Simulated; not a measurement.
Values are calculated unless marked as measured or tabulated.
Valence configurations of the mendelevium ion Md3+ (all share [Rn]). Level of theory: Dirac Kohn-Sham, PBE, spin-unpolarised, spherical densities, finite nucleus; open shells are shared between the two j in proportion to 2j + 1; Fermi nuclear charge, rms radius 5.89 fm (estimated from 0.836 A^(1/3) + 0.57 fm) (a radial shooting solver on a logarithmic mesh with Libxc functionals). Energies are relative to 5f12; eigenvalues in eV.

valence           E (eV)  e(5f5/2)  e(5f7/2)  e(6d3/2)  e(6d5/2)  e(7p1/2)
5f12               0.000   -36.724   -34.453         -         -         -
5f11.5 7s0.5       5.878   -40.208   -37.881         -         -         -
5f11.5 7p0.5       9.581   -40.988   -38.659         -         -   -20.756
5f11 7s1          13.003   -43.791   -41.408         -         -         -
5f11 6d1          13.490   -41.778   -39.402   -26.054   -24.743         -
5f11 7p1          20.734   -45.339   -42.952         -         -   -21.964
5f10.5 6d0.5 7s1  21.354   -46.406   -43.971   -28.315   -26.863         -
5f10.5 6d1 7s0.5  21.376   -45.368   -42.937   -27.613   -26.195         -
5f10 6d2          30.366   -46.945   -44.464   -27.778   -26.318         -
5f10 7s2          31.192   -51.209   -48.714         -         -         -

NIST lists [Rn] 5f12 as the ground configuration; this level of theory agrees among the configurations tried. The energies are those of spherical spin-averaged densities, not of single terms.

Cost: 10 timed runs behind this took 0.2 to 0.24 s of wall time each (median 0.22 s), on one thread (processor not recorded).
